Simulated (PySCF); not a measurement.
The aim was a calculation of Br₂Sn, charge -1, doublet, at a GFN2-xTB geometry (such geometries of metal compounds can be far from the true shape) (a state made from the parent by changing its charge; the spin is typed, not shown lowest) (all electrons, no relativity) (a gas-phase anion, which may not be bound at this level) with CASSCF(3,4)/STO-3G (PySCF).

Here is a job for PySCF.
```python
from pyscf import gto, scf, mcscf
import numpy

mol = gto.Mole()
mol.atom = '''
    Sn    0.02964168   -0.03827717    0.97380153
    Br    1.07896680    1.81363921   -0.65884587
    Br   -1.12131205   -1.75895754   -0.73229918
'''
mol.basis = 'sto-3g'
mol.charge = -1
mol.spin = 1
mol.verbose = 3
mol.build()

mf = scf.ROHF(mol)
mf.kernel()
mc = mcscf.CASSCF(mf, 64, 3)
mc.fix_spin_(ss=0.75)
mc.kernel()
occ = numpy.linalg.eigvalsh(mc.fcisolver.make_rdm1(mc.ci, mc.ncas, mc.nelecas))[::-1]
ss = mc.fcisolver.spin_square(mc.ci, mc.ncas, mc.nelecas)[0]
print('natural occupations', occ.round(4), ' <S^2>', round(ss, 4))
```

Output, abridged:

```
converged SCF energy = -11052.6295782508
Traceback (most recent call last):
  File "input.py", line 20, in <module>
  File "site-packages/pyscf/mcscf/mc1step.py", line 870, in kernel
  File "site-packages/pyscf/mcscf/casci.py", line 878, in check_sanity
AssertionError
```

Problem. Diagnose this run.

Solution. The active space reaches past the basis. The run stops with an error: `AssertionError`. Mend: 4 orbitals.
```diff
 mf.kernel()
-mc = mcscf.CASSCF(mf, 64, 3)
+mc = mcscf.CASSCF(mf, 4, 3)
 mc.fix_spin_(ss=0.75)
```
The mended run converges to -11052.64032 Eh.
